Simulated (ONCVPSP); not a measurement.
**Plane-wave convergence, ONCV potential for Pu (Z = 94)**

Pu, optimised norm-conserving Vanderbilt (ONCV), made with ONCVPSP 4.0.1 (PBE, scalar-relativistic). Core [Xe] 4f14 5d10, reference 5f6 6s2 6p6 7s1 (charge +1). Waves: 6s+7s: rc 2.45 bohr, ncon 4, nbas 9, qcut 5.9 1/bohr, 3 projectors, debl 0.6 Ha; 6p: rc 2.30 bohr, ncon 4, nbas 8, qcut 6.4 1/bohr, 2 projectors, debl 4 Ha; d scattering state at 0.07 Ha: rc 2.45 bohr, ncon 4, nbas 8, qcut 3.6 1/bohr, 2 projectors, debl 2.5 Ha; 5f: rc 1.85 bohr, ncon 5, nbas 10, qcut 10.9 1/bohr, 1 projector. Local part: polynomial inside 1.75 bohr (lpopt 5, dvloc0 0 Ha). Core correction: Teter function, fcfact 4, rcfact 1.05.

In the d channel the program set the typed energies aside and used 0.050, 2.550 Ha.

For each optimised wave give the share of its norm inside rc, the residual kinetic energy above qcut (Ha) and the cutoffs (Ha) for errors of 10, 1, 0.1 and 0.01 mHa per electron.

```tsv
wave	norm inside rc	residual KE	10 mHa	1 mHa	0.1 mHa	0.01 mHa
6s	0.975	5.6e-08	7.7	10.6	12.7	14.3
7s	0.114	1.5e-07	6.4	10.1	12.6	14.5
s projector 3	0.122	3.4e-07	7.2	10.7	13.1	15.2
6p	0.828	1.6e-07	8.7	12.6	15.4	17.4
p projector 2	0.124	9.0e-06	11.2	15.5	18.2	20.6
d projector 1	0.134	3.2e-05	3.3	4.7	5.9	10.8
d projector 2	0.106	7.7e-04	5.4	6.9	20.1	46.8
5f	0.794	7.0e-08	35.3	42.1	47.6	51.9
```

The occupied waves need 42 Ha and 48 Ha for 1 and 0.1 mHa.

Timing: the ONCVPSP run behind this took 5 s (wall time) on one thread (processor not recorded).
